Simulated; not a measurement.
The numbers below are computed, except where a source is named.
Pr4+, configuration [Xe] 4f1.

Code: a radial shooting solver on a logarithmic mesh with Libxc functionals. Model: Dirac Kohn-Sham, HCTH/407, spin-unpolarised, spherical densities, point nucleus; open shells fill j = l - 1/2 first.

Energy parts (eV):
| part | energy |
|---|---|
| total | -251577.34 |
| kinetic | 270605.47 |
| electron-nucleus | -611081.68 |
| Hartree | 94902.90 |
| exchange-correlation | -6004.04 |

Orbitals (lengths in bohr, moments of r in powers of bohr):
| orbital | occ. | eigenvalue (eV) | <r> | small-component weight |
|---|---|---|---|---|
| 1s1/2 | 2 | -41819.41 | 0.02410 | 4.78e-02 |
| 2s1/2 | 2 | -6776.792 | 0.1026 | 1.04e-02 |
| 2p1/2 | 2 | -6409.975 | 0.08605 | 1.04e-02 |
| 2p3/2 | 4 | -5927.860 | 0.09235 | 9.80e-03 |
| 3s1/2 | 2 | -1506.456 | 0.2719 | 3.21e-03 |
| 3p1/2 | 2 | -1350.198 | 0.2616 | 3.15e-03 |
| 3p3/2 | 4 | -1254.542 | 0.2738 | 2.97e-03 |
| 3d3/2 | 4 | -981.5871 | 0.2449 | 2.86e-03 |
| 3d5/2 | 6 | -960.9324 | 0.2488 | 2.80e-03 |
| 4s1/2 | 2 | -341.5087 | 0.6190 | 1.01e-03 |
| 4p1/2 | 2 | -282.6954 | 0.6353 | 9.40e-04 |
| 4p3/2 | 4 | -261.7342 | 0.6623 | 8.81e-04 |
| 4d3/2 | 4 | -164.7539 | 0.7089 | 7.38e-04 |
| 4d5/2 | 6 | -161.0041 | 0.7183 | 7.22e-04 |
| 5s1/2 | 2 | -81.4829 | 1.423 | 2.44e-04 |
| 5p1/2 | 2 | -64.2663 | 1.557 | 2.05e-04 |
| 5p3/2 | 4 | -60.7272 | 1.622 | 1.91e-04 |
| 4f5/2 | 1 | -49.9625 | 0.9177 | 4.28e-04 |
| 4f7/2 | 0 | -49.4993 | 0.9243 | 4.23e-04 |

The highest occupied level is 4f5/2 at -49.962 eV. The density falls to 0.001 e/bohr^3 at r = 3.26 bohr. Summed over all electrons, <r^2> = 34.00 bohr^2, which gives a Langevin (diamagnetic) susceptibility term of -26.9 x 10^-6 cm^3/mol. For comparison, the ionisation energy in NIST's Atomic Spectra Database is 57.53 eV (semi-empirical). In exact Kohn-Sham theory the highest level is minus the ionisation energy, but local and semilocal functionals leave it too shallow, through self-interaction and a potential that decays too fast; potentials with the right tail come closer.

Beside tabulated values, note that spin-unpolarised runs miss the spin-polarisation part of the exchange energy of open shells.

The calculation behind this took 0.2 s on one thread (processor not recorded).
